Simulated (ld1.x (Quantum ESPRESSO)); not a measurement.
Logarithmic derivatives: selenium (Se), RRKJ

selenium (Se), norm-conserving RRKJ (Kleinman–Bylander form), made with ld1.x (Quantum ESPRESSO) 7.5 (LDA (PZ), scalar-relativistic). Core [Ar] 3d10, reference 4s2 4p3.5 (charge +0.5). Waves: 4p (bound): rc 1.25 bohr; 4d channel at 0.3 Ry: rc 1.35 bohr; 4s (bound): rc 1.15 bohr. Local part: the s channel. Core correction: a·sin(br)/r model core inside 0.75 bohr.

The phase is arctan(r·u′/u) with u = r·R(r), unwrapped; energies in Ry, scanned from -4 to 5 Ry. A pole is an energy at which the radial function vanishes at the test radius. The pseudo phase is shifted by a multiple of π to meet the all-electron one at the reference energy, and phase errors are pseudo minus all-electron; the curves can meet again beyond the range given. Levels narrower than the energy grid can be missing from the lists of poles.

Q: For each channel, where are the poles, and over which energies does the pseudopotential scatter like the atom?

A:

```csv
channel,radius (bohr),reference energy (Ry),"poles, all-electron","poles, pseudo",unbroken range about the reference energy with phases within 0.05 rad,phase error 1 Ry above the reference energy (rad)
s,1.50,-1.62,none,3.38,below 1.6,-0.013
p,1.50,-0.81,none,-3.14,-2.2 to 0.4,+0.037
d,1.50,0.30,-3.99,none,-3.8 to 2.6,+0.004
```

Note: ghost states, extra bound levels that the all-electron valence spectrum of the same l lacks: d at -63.3 eV, p at -44.1 eV. A true bound ghost makes a file unfit for plane-wave use.

Phases in the p channel:

```csv
E (Ry),all-electron,pseudo
-4.00,1.157,4.151
-3.76,1.139,4.068
-3.52,1.120,3.857
-3.28,1.098,2.443
-3.04,1.073,1.377
-2.80,1.046,1.194
-2.56,1.015,1.104
-2.32,0.979,1.038
-2.08,0.938,0.977
-1.84,0.890,0.915
-1.60,0.834,0.849
-1.36,0.768,0.776
-1.12,0.689,0.692
-0.88,0.595,0.595
-0.64,0.483,0.484
-0.40,0.351,0.357
-0.16,0.198,0.214
0.08,0.029,0.058
0.32,-0.150,-0.104
0.56,-0.328,-0.265
0.80,-0.493,-0.417
1.04,-0.641,-0.556
1.28,-0.768,-0.677
1.52,-0.875,-0.783
1.76,-0.965,-0.873
2.00,-1.041,-0.950
2.24,-1.105,-1.015
2.48,-1.159,-1.072
2.72,-1.205,-1.120
2.96,-1.245,-1.163
3.20,-1.280,-1.200
3.44,-1.310,-1.232
3.68,-1.337,-1.261
3.92,-1.362,-1.287
4.16,-1.383,-1.310
4.40,-1.403,-1.331
4.64,-1.421,-1.349
4.88,-1.437,-1.367
```

Run time: the run behind this needed 1.8 s (wall time) on one thread (processor not recorded).
